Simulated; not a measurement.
All-electron atom: Lu3+ in [Kr] 4d10 4f14 5p6 5f2 (not the ground configuration).

All-electron calculation, scalar-relativistic Kohn-Sham, r2SCAN, spin-unpolarised, spherical densities, finite nucleus; meta-GGA in the generalised Kohn-Sham scheme; Fermi nuclear charge, rms radius 5.37 fm. Program: a radial shooting solver on a logarithmic mesh with Libxc functionals.

Energy parts (eV):
| part | energy |
|---|---|
| total | -396064.46 |
| kinetic | 432665.02 |
| electron-nucleus | -972833.69 |
| Hartree | 152236.05 |
| exchange-correlation | -8131.84 |

Orbitals (lengths in bohr, moments of r in powers of bohr; <r^-3> diverges for s and p1/2):
orbital  occ.  eigenvalue (eV)   <1/r>      <r^2>      <r>  <r^-3>
1s          2        -63362.39   82.19  0.0005123  0.01932       -
2s          2        -10850.30   19.20   0.007918  0.08182       -
2p          6        -9548.855   17.56   0.006496  0.07292   16860
3s          2        -2504.300   7.108    0.05155   0.2123       -
3p          6        -2111.801   6.598    0.05217   0.2121    3711
3d         10        -1639.975   6.236    0.04344   0.1925   483.4
4s          2        -541.7236   2.992     0.2584   0.4785       -
4p          6        -412.4976   2.729     0.2936   0.5081   837.8
4d         10        -242.9824   2.416     0.3481   0.5478   92.51
5p          6         -75.3848  0.9985      1.915    1.305   122.4
4f         14         -56.6656   1.867     0.6036   0.6889   14.31
5f          2         -12.9896  0.3252      16.25    3.788  0.3838

The highest occupied level is 5f at -12.990 eV. The electron density at the nucleus is 1.175e+06 e/bohr^3 (large components only). Summed over all electrons, <r^2> = 59.11 bohr^2, which gives a Langevin (diamagnetic) susceptibility term of -46.8 x 10^-6 cm^3/mol. The density falls to 0.001 e/bohr^3 at r = 5.03 bohr.

Time and hardware: the run behind this took 0.17 s (wall time) on one thread (processor not recorded).
